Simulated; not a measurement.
One change: `[OH][Ge]1([SH])[CH2][O]1` becomes `[OH][Ge]1([F])[CH2][O]1`.

PBE0-D4/def2-TZVP geometries, multiplicity 1. Each molecule was computed in one conformer, which needn't be the lowest.

Scalar relativity is left out up to krypton.

```csv
property,`[OH][Ge]1([SH])[CH2][O]1`
HOMO–LUMO gap (PBE0/def2-TZVPP) / eV,5.98
HOMO energy (B3LYP/def2-TZVPP) / eV,-6.90
LUMO energy (B3LYP/def2-TZVPP) / eV,-1.43
size of the dipole moment (B3LYP/def2-TZVPP) / D,3.35
LUMO energy (PBE0/def2-TZVPP) / eV,-1.13
HOMO energy (PBE0/def2-TZVPP) / eV,-7.11
```

Question: What does the change do to each property? (Estimate.)

Answer: The calculation gave: 
```
                                        property  `[OH][Ge]1([F])[CH2][O]1`  shift
            HOMO–LUMO gap (PBE0/def2-TZVPP) / eV                       6.35   0.37
             HOMO energy (B3LYP/def2-TZVPP) / eV                      -7.49  -0.59
             LUMO energy (B3LYP/def2-TZVPP) / eV                      -1.70  -0.27
size of the dipole moment (B3LYP/def2-TZVPP) / D                       2.84  -0.51
              LUMO energy (PBE0/def2-TZVPP) / eV                      -1.34  -0.21
              HOMO energy (PBE0/def2-TZVPP) / eV                      -7.69  -0.58
```

With PBE0 the HOMO falls by 0.58 eV and the LUMO falls by 0.21 eV, so the gap widens by about 0.37 eV. PBE moves the HOMO by -0.49 eV and ωB97M-V by -0.65 eV. The zero-point energy changes by -18.7 kJ/mol with -3 modes. Dipoles are sizes alone; their direction can turn.

Positive LUMOs are unbound, so they and the gaps depend on the basis.

B3LYP here is the variant with VWN-RPA as its local correlation; programs differ in this.

Wall-clock times of runs on species here (8 to 9 atoms): PBE0-D4/def2-TZVPP single point (2 runs), 3.6 to 4.6 s each; B97M-V/def2-TZVPP single point (2 runs), 11 s each; wB97M-V/def2-TZVPP single point (2 runs), 12 to 14 s each; PBE0-D4/def2-TZVP relaxation (2 runs), 48 to 75 s each; PBE0-D4/def2-TZVP vibrational analysis (2 runs), 2.7 to 3.7 min each. They ran on 4 threads of Arm Neoverse V1 (where recorded). Some hosts were shared with other jobs. The program was a development build.
